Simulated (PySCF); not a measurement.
PySCF job for Al(F)(OH)(SiH3) (AlFH4OSi), SMILES [F][Al]([OH])[SiH3], HF/def2-TZVP. Coordinates come from a PBE0-D3(BJ)/def2-SVP optimisation. One conformer was computed; it need not be the lowest.

```python
import numpy as np
from pyscf import gto, scf, dft, lo
from pyscf.data import radii
from pyscf.prop.polarizability import rks as pol

mol = gto.M(
    atom='''
    Al   -0.43394809    0.22558254   -0.25211197
    F    -1.72213800   -0.70109479   -0.76892005
    O    -0.47786876    1.89741246   -0.51836430
    H    -1.17678830    2.39614788   -0.94526118
    Si    1.46533184   -0.79475139    0.85703884
    H     2.47504811    0.23741540    1.24390928
    H     2.12502430   -1.79140982   -0.04456705
    H     1.02558751   -1.51765358    2.09202579
    ''',
    basis='def2-TZVP',
    charge=0,
    spin=0,
    max_memory=1600,
    verbose=4,
)
mf = scf.RHF(mol).density_fit(auxbasis='def2-universal-jkfit')
mf.conv_tol = 1e-10
mf.max_cycle = 100
mf.kernel()
mf.analyze()

# [left out here: the lines that compute and print the populations, bond orders and multipoles]
```

Log of the run:

```
PySCF version 2.14.0

[INPUT] verbose = 4
[INPUT] num. atoms = 8
[INPUT] num. electrons = 48
[INPUT] charge = 0
[INPUT] spin (= nelec alpha-beta = 2S) = 0
[INPUT] symmetry False subgroup None
[INPUT] Mole.unit = angstrom
[INPUT] Symbol           X                Y                Z      unit          X                Y                Z       unit  Magmom
[INPUT]  1 Al    -0.433948090000   0.225582540000  -0.252111970000 AA   -0.820043042378   0.426289219084  -0.476422576025 Bohr   0.0
[INPUT]  2 F     -1.722138000000  -0.701094790000  -0.768920050000 AA   -3.254369168706  -1.324877140459  -1.453048306187 Bohr   0.0
[INPUT]  3 O     -0.477868760000   1.897412460000  -0.518364300000 AA   -0.903041079886   3.585589894737  -0.979566559752 Bohr   0.0
[INPUT]  4 H     -1.176788300000   2.396147880000  -0.945261180000 AA   -2.223807593593   4.528063247157  -1.786284746383 Bohr   0.0
[INPUT]  5 Si     1.465331840000  -0.794751390000   0.857038840000 AA    2.769075859205  -1.501862464217   1.619568685715 Bohr   0.0
[INPUT]  6 H      2.475048110000   0.237415400000   1.243909280000 AA    4.677163073022   0.448650083754   2.350647863005 Bohr   0.0
[INPUT]  7 H      2.125024300000  -1.791409820000  -0.044567050000 AA    4.015713935046  -3.385273936656  -0.084219518680 Bohr   0.0
[INPUT]  8 H      1.025587510000  -1.517653580000   2.092025790000 AA    1.938079510675  -2.867949618166   3.953355788627 Bohr   0.0

nuclear repulsion = 196.502663791624
number of shells = 64
number of NR pGTOs = 250
number of NR cGTOs = 160
basis = def2-TZVP
ecp = {}


[settings echo left out]
init E= -707.362227363241
  HOMO = -0.325599655965377  LUMO = 0.000503403495453886  gap/eV = 8.87372
cycle= 1 E= -707.582884543851  delta_E= -0.221  |g|= 0.763  |ddm|= 2.07
  HOMO = -0.402594418916935  LUMO = 0.0440025234768102  gap/eV = 12.15252
cycle= 2 E= -707.672253156672  delta_E= -0.0894  |g|= 0.527  |ddm|= 0.644
  HOMO = -0.410062607149925  LUMO = 0.0545878359876919  gap/eV = 12.64378
[...]
MO #69  energy= 1.05957093439023   occ= 0
MO #70  energy= 1.07693150803326   occ= 0
MO #71  energy= 1.1253752192667    occ= 0
MO #72  energy= 1.12846750783523   occ= 0
MO #73  energy= 1.18824080139537   occ= 0
MO #74  energy= 1.2572727719869    occ= 0
MO #75  energy= 1.26607049153255   occ= 0
MO #76  energy= 1.29464533521455   occ= 0
MO #77  energy= 1.30955914412719   occ= 0
MO #78  energy= 1.31542577522561   occ= 0
MO #79  energy= 1.33074365402611   occ= 0
MO #80  energy= 1.34814514273752   occ= 0
MO #81  energy= 1.38454262575889   occ= 0
MO #82  energy= 1.4047788990405    occ= 0
MO #83  energy= 1.50603946027508   occ= 0
MO #84  energy= 1.53426953384358   occ= 0
MO #85  energy= 1.56496794476988   occ= 0
MO #86  energy= 1.60325550081057   occ= 0
MO #87  energy= 1.60535825926774   occ= 0
MO #88  energy= 1.67154761784951   occ= 0
MO #89  energy= 1.67232912548142   occ= 0
MO #90  energy= 1.8236892638699    occ= 0
MO #91  energy= 1.9273383117787    occ= 0
MO #92  energy= 2.02905842894388   occ= 0
MO #93  energy= 2.08991831937456   occ= 0
MO #94  energy= 2.13963741976643   occ= 0
MO #95  energy= 2.15170813389057   occ= 0
MO #96  energy= 2.19982224198837   occ= 0
MO #97  energy= 2.21360224534417   occ= 0
MO #98  energy= 2.22870422798219   occ= 0
MO #99  energy= 2.256533671593     occ= 0
MO #100 energy= 2.26936240121895   occ= 0
MO #101 energy= 2.28939159719541   occ= 0
MO #102 energy= 2.37269302608047   occ= 0
MO #103 energy= 2.38856399216615   occ= 0
MO #104 energy= 2.46399732351229   occ= 0
MO #105 energy= 2.5053612351579    occ= 0
MO #106 energy= 2.50763379711506   occ= 0
MO #107 energy= 2.57887156375233   occ= 0
MO #108 energy= 2.61199591573044   occ= 0
MO #109 energy= 2.65440886473411   occ= 0
MO #110 energy= 2.67620103371518   occ= 0
MO #111 energy= 2.70485699208745   occ= 0
MO #112 energy= 2.83519071340874   occ= 0
MO #113 energy= 2.85249294901189   occ= 0
MO #114 energy= 2.95893242872586   occ= 0
MO #115 energy= 2.98547018698338   occ= 0
MO #116 energy= 3.109357408344     occ= 0
MO #117 energy= 3.15165788262062   occ= 0
MO #118 energy= 3.15825632311488   occ= 0
MO #119 energy= 3.16211192805648   occ= 0
MO #120 energy= 3.34736923221377   occ= 0
MO #121 energy= 3.75092685229536   occ= 0
MO #122 energy= 3.77145279957229   occ= 0
MO #123 energy= 3.94827341869244   occ= 0
MO #124 energy= 4.12968778392168   occ= 0
MO #125 energy= 4.21581166020718   occ= 0
MO #126 energy= 4.47362430407057   occ= 0
MO #127 energy= 5.57902961122808   occ= 0
MO #128 energy= 5.59831105554663   occ= 0
MO #129 energy= 5.61682212759607   occ= 0
MO #130 energy= 5.6360265339702    occ= 0
MO #131 energy= 5.88255921843548   occ= 0
MO #132 energy= 5.92272025411455   occ= 0
MO #133 energy= 6.73222478509353   occ= 0
MO #134 energy= 6.74816449049283   occ= 0
MO #135 energy= 6.77782308192424   occ= 0
MO #136 energy= 6.85747938971545   occ= 0
MO #137 energy= 6.88200656094133   occ= 0
MO #138 energy= 7.0134599129639    occ= 0
MO #139 energy= 7.05713721974275   occ= 0
MO #140 energy= 7.2593552116663    occ= 0
MO #141 energy= 7.41925929161047   occ= 0
MO #142 energy= 7.42512679648878   occ= 0
MO #143 energy= 7.43361701035087   occ= 0
MO #144 energy= 7.4347931609136    occ= 0
MO #145 energy= 7.43976271363055   occ= 0
MO #146 energy= 7.4413890959929    occ= 0
MO #147 energy= 7.44536042538379   occ= 0
MO #148 energy= 7.55171420525112   occ= 0
MO #149 energy= 8.22312504266382   occ= 0
MO #150 energy= 8.96762138622887   occ= 0
MO #151 energy= 8.99054220619271   occ= 0
MO #152 energy= 9.15302858000511   occ= 0
MO #153 energy= 9.24849431213505   occ= 0
MO #154 energy= 9.30850262874393   occ= 0
MO #155 energy= 9.89073632641194   occ= 0
MO #156 energy= 10.3203015401023   occ= 0
MO #157 energy= 10.4584169238663   occ= 0
MO #158 energy= 11.0943386543782   occ= 0
MO #159 energy= 45.0138723038256   occ= 0
MO #160 energy= 58.688794741903    occ= 0
 ** Mulliken pop on meta-lowdin orthogonal AOs  **
 ** Mulliken pop  **
pop of  0 Al 1s           1.99998
pop of  0 Al 2s           1.99932
pop of  0 Al 3s           0.70520
pop of  0 Al 4s           0.00555
pop of  0 Al 5s           0.00025
pop of  0 Al 2px          1.99999
pop of  0 Al 2py          1.99998
pop of  0 Al 2pz          1.99998
pop of  0 Al 3px          0.41529
pop of  0 Al 3py          0.35586
pop of  0 Al 3pz          0.25463
pop of  0 Al 4px          0.00981
pop of  0 Al 4py          0.00764
pop of  0 Al 4pz          0.00358
pop of  0 Al 5px          0.00169
pop of  0 Al 5py          0.00056
pop of  0 Al 5pz          0.00072
pop of  0 Al 6px          0.00031
pop of  0 Al 6py          0.00064
pop of  0 Al 6pz          0.00006
pop of  0 Al 3dxy         0.01229
pop of  0 Al 3dyz         0.01157
pop of  0 Al 3dz^2        0.00329
pop of  0 Al 3dxz         0.00547
pop of  0 Al 3dx2-y2      0.01022
pop of  0 Al 4dxy         0.00236
pop of  0 Al 4dyz         0.00092
pop of  0 Al 4dz^2        0.00071
pop of  0 Al 4dxz         0.00089
pop of  0 Al 4dx2-y2      0.00224
pop of  0 Al 4f-3         0.00117
pop of  0 Al 4f-2         0.00085
pop of  0 Al 4f-1         0.00060
pop of  0 Al 4f+0         0.00066
pop of  0 Al 4f+1         0.00074
pop of  0 Al 4f+2         0.00075
pop of  0 Al 4f+3         0.00162
pop of  1 F 1s            1.99999
pop of  1 F 2s            1.83873
pop of  1 F 3s            0.00129
pop of  1 F 4s            0.00030
pop of  1 F 5s            0.00004
pop of  1 F 2px           1.90398
pop of  1 F 2py           1.92067
pop of  1 F 2pz           1.92456
pop of  1 F 3px           0.00197
pop of  1 F 3py           0.00198
pop of  1 F 3pz           0.00199
pop of  1 F 4px           0.00184
pop of  1 F 4py           0.00154
pop of  1 F 4pz           0.00109
pop of  1 F 3dxy          0.00232
pop of  1 F 3dyz          0.00079
pop of  1 F 3dz^2         0.00086
pop of  1 F 3dxz          0.00132
pop of  1 F 3dx2-y2       0.00145
pop of  1 F 4dxy          0.00041
pop of  1 F 4dyz          0.00013
pop of  1 F 4dz^2         0.00014
pop of  1 F 4dxz          0.00022
pop of  1 F 4dx2-y2       0.00024
pop of  1 F 4f-3          0.00004
pop of  1 F 4f-2          0.00003
pop of  1 F 4f-1          0.00001
pop of  1 F 4f+0          0.00001
pop of  1 F 4f+1          0.00002
pop of  1 F 4f+2          0.00001
pop of  1 F 4f+3          0.00003
pop of  2 O 1s            1.99999
pop of  2 O 2s            1.62489
pop of  2 O 3s            0.00198
pop of  2 O 4s            0.00104
pop of  2 O 5s            0.00008
pop of  2 O 2px           1.69603
pop of  2 O 2py           1.69103
pop of  2 O 2pz           1.79740
pop of  2 O 3px           0.00432
pop of  2 O 3py           0.00404
pop of  2 O 3pz           0.00532
pop of  2 O 4px           0.00133
pop of  2 O 4py           0.00280
pop of  2 O 4pz           0.00126
pop of  2 O 3dxy          0.00195
pop of  2 O 3dyz          0.00130
pop of  2 O 3dz^2         0.00113
pop of  2 O 3dxz          0.00216
pop of  2 O 3dx2-y2       0.00297
pop of  2 O 4dxy          0.00018
pop of  2 O 4dyz          0.00020
pop of  2 O 4dz^2         0.00014
pop of  2 O 4dxz          0.00009
pop of  2 O 4dx2-y2       0.00035
pop of  2 O 4f-3          0.00028
pop of  2 O 4f-2          0.00026
pop of  2 O 4f-1          0.00013
pop of  2 O 4f+0          0.00017
pop of  2 O 4f+1          0.00006
pop of  2 O 4f+2          0.00011
pop of  2 O 4f+3          0.00010
pop of  3 H 1s            0.62982
pop of  3 H 2s            0.00661
pop of  3 H 3s            0.00548
pop of  3 H 2px           0.00118
pop of  3 H 2py           0.00119
pop of  3 H 2pz           0.00130
pop of  4 Si 1s           2.00000
pop of  4 Si 2s           1.99993
pop of  4 Si 3s           1.07291
pop of  4 Si 4s           0.00172
pop of  4 Si 5s           0.00015
pop of  4 Si 2px          1.99999
pop of  4 Si 2py          1.99999
pop of  4 Si 2pz          1.99999
pop of  4 Si 3px          0.91373
pop of  4 Si 3py          0.84098
pop of  4 Si 3pz          0.84448
pop of  4 Si 4px          0.00673
pop of  4 Si 4py          0.00717
pop of  4 Si 4pz          0.00681
pop of  4 Si 5px          0.00033
pop of  4 Si 5py          0.00024
pop of  4 Si 5pz          0.00024
pop of  4 Si 6px          0.00001
pop of  4 Si 6py          0.00000
pop of  4 Si 6pz          0.00001
pop of  4 Si 3dxy         0.01358
pop of  4 Si 3dyz         0.01136
pop of  4 Si 3dz^2        0.00456
pop of  4 Si 3dxz         0.01028
pop of  4 Si 3dx2-y2      0.00362
pop of  4 Si 4dxy         0.00208
pop of  4 Si 4dyz         0.00195
pop of  4 Si 4dz^2        0.00099
pop of  4 Si 4dxz         0.00102
pop of  4 Si 4dx2-y2      0.00043
pop of  4 Si 4f-3         0.00051
pop of  4 Si 4f-2         0.00146
pop of  4 Si 4f-1         0.00043
pop of  4 Si 4f+0         0.00012
pop of  4 Si 4f+1         0.00017
pop of  4 Si 4f+2         0.00012
pop of  4 Si 4f+3         0.00029
pop of  5 H 1s            1.10321
pop of  5 H 2s            0.00278
pop of  5 H 3s            0.00081
pop of  5 H 2px           0.00228
pop of  5 H 2py           0.00220
pop of  5 H 2pz           0.00041
pop of  6 H 1s            1.10478
pop of  6 H 2s            0.00258
pop of  6 H 3s            0.00082
pop of  6 H 2px           0.00102
pop of  6 H 2py           0.00214
pop of  6 H 2pz           0.00157
pop of  7 H 1s            1.10482
pop of  7 H 2s            0.00258
pop of  7 H 3s            0.00082
pop of  7 H 2px           0.00036
pop of  7 H 2py           0.00119
pop of  7 H 2pz           0.00319
 [note: PySCF takes these on meta-Lowdin orbitals]
 ** Mulliken atomic charges  **
charge of    0Al =      1.18262
charge of    1F =     -0.60799
charge of    2O =     -0.84307
charge of    3H =      0.35443
charge of    4Si =      0.25160
charge of    5H =     -0.11169
charge of    6H =     -0.11291
charge of    7H =     -0.11297
Dipole moment(X, Y, Z, Debye):  0.01887,  0.78919, -0.10401
Mulliken charges [ 0.9575 -0.4638 -0.681   0.344  -0.0333 -0.0374 -0.0431 -0.0429] spin [0. 0. 0. 0. 0. 0. 0. 0.]
lowdin charges [ 0.0644 -0.1031 -0.1728  0.1831  0.1473 -0.0385 -0.0402 -0.0402] spin [0. 0. 0. 0. 0. 0. 0. 0.]
meta_lowdin charges [ 1.1826 -0.608  -0.8431  0.3544  0.2516 -0.1117 -0.1129 -0.113 ] spin [0. 0. 0. 0. 0. 0. 0. 0.]
IAO charges [ 1.2874 -0.6382 -0.8952  0.3707  0.3094 -0.1441 -0.145  -0.145 ] spin [0. 0. 0. 0. 0. 0. 0. 0.]
bond order Al1-F2: Mayer 0.918, Wiberg (Lowdin) 1.585
bond order Al1-O3: Mayer 1.086, Wiberg (Lowdin) 1.658
bond order Al1-H4: Mayer 0.025, Wiberg (Lowdin) 0.109
bond order O3-H4: Mayer 0.871, Wiberg (Lowdin) 1.023
bond order Al1-Si5: Mayer 0.952, Wiberg (Lowdin) 1.107
bond order Si5-H6: Mayer 0.960, Wiberg (Lowdin) 0.949
bond order Si5-H7: Mayer 0.957, Wiberg (Lowdin) 0.948
bond order Si5-H8: Mayer 0.957, Wiberg (Lowdin) 0.948
dipole / D [ 0.0189  0.7892 -0.104 ] traceless quadrupole (Buckingham) / D A [[-2.7623 -7.386  -3.2985]
 [-7.386  -1.8488 -2.6123]
 [-3.2985 -2.6123  4.611 ]]
ESP charges [ 1.1851 -0.5292 -0.9438  0.4726 -0.1084 -0.0144 -0.0305 -0.0315]
Isotropic polarizability 50.9291235034
Polarizability anisotropy 4.11144567744
 [note: this value comes from the diagonal elements alone, so it depends on the axes; the off-diagonal ones (xy -4.26, xz 4.31, yz -2.95 bohr^3) are large here, and the true anisotropy is much greater]
```

The run converged.

Cost: roughly 11 core-seconds.
